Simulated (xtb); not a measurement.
C3H8OSi2, SMILES C1[Si@@H](O)[SiH2]C=C1. All values are semi-empirical tight-binding results from xtb (GFN2-xTB unless named), good for trends rather than for accurate numbers. Coordinates come from a GFN2-xTB optimisation. The structure was generated by enumeration; whether it is a known compound was not checked. The values are those of a single conformer.

Optimised geometry:

```xyz
14

O     -2.3414    -0.4150     0.1526
Si    -0.9000    -0.2788    -0.6089
C      0.3733    -1.5807     0.0141
C      1.5957    -0.9213     0.5752
C      1.7786     0.3956     0.6179
Si     0.4272     1.5204    -0.0635
H     -2.4268    -0.3374     1.0986
H     -1.3363    -0.5854    -1.9681
H     -0.0545    -2.2351     0.7798
H      0.6890    -2.2492    -0.7906
H      2.3544    -1.6001     0.9561
H      2.6953     0.7850     1.0400
H     -0.0154     2.4539     0.9882
H      0.9585     2.3454    -1.1556
```

Computed properties:
| Item | Result |
|---|---|
| orbital gap | 3.47 eV |
| dipole moment | 1.17 D |
| zero-point energy | 60.9 kcal/mol |
| G − E(el) at 298.15 K (modified RRHO) | 40.7 kcal/mol |
| static polarisability (D4 model) | 93.1 bohr³ |
| solvation energy, GFN2-xTB/ALPB(water) | -3.8 kcal/mol |
| solvation energy, GFN2-xTB/ALPB(ether) | -6.8 kcal/mol |

Computed atomic charges and the Wiberg bond orders between heavy atoms:
charges (e) O1 -0.49, Si2 0.45, C3 -0.17, C4 -0.04, C5 -0.17, Si6 0.36, H7 0.30, H8 -0.09, H9 0.02, H10 0.02, H11 0.01, H12 0.01, H13 -0.11, H14 -0.12. Bond orders O1–Si2 1.18, Si2–C3 0.86, C3–C4 1.05, C4–C5 1.93, Si2–Si6 0.81, C5–Si6 0.94.
